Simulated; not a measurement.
Calculated with an electronic-structure code (gas phase, PBE0-D4/def2-TZVP geometries, no zero-point term in ΔE). CCSD(T)/CBS adds triple-zeta CCSD(T) − MP2 to the extrapolated MP2 energy (def2 sets, frozen cores). One conformer a species, not always the lowest.

Reaction (cleavage of the Si–B bond): `CB(C)[SiH2]Cl` + `CO[SiH](F)S` → `CO[SiH](F)S[SiH2]Cl` + `CBC`

```csv
species,CCSD(T)/CBS(def2) energy (Eh)
`CB(C)[SiH2]Cl`,-854.62191
`CO[SiH](F)S`,-903.01589
`CO[SiH](F)S[SiH2]Cl`,-1652.55691
`CBC`,-105.11307
```

(1) Work out ΔE.

Largest T1 diagnostic among the species: 0.012.

Results:

(1) ΔE = (-1652.55691) + (-105.11307) − (-854.62191) − (-903.01589) = -0.03218 Eh = -84.5 kJ/mol.

From PBE to PBE0 (25 % exact exchange), in def2-TZVPP and without D4, ΔE moves by −4.0 kJ/mol. The D4 term adds −4.6 kJ/mol with B3LYP and −2.4 kJ/mol with PBE0; it sums over pairs of atoms, weighted by their polarisabilities, and B3LYP, whose exchange is more repulsive, gets the larger term.

B3LYP here is the variant with VWN-RPA as its local correlation; programs differ in this.

Wall-clock times of runs on species here: PBE0-D4/def2-TZVP vibrational analysis (2 runs), 88 s to 2.4 min each. They ran on 2 to 4 threads of Intel Xeon at 2.8 GHz (where recorded). Some shared hosts; development build.
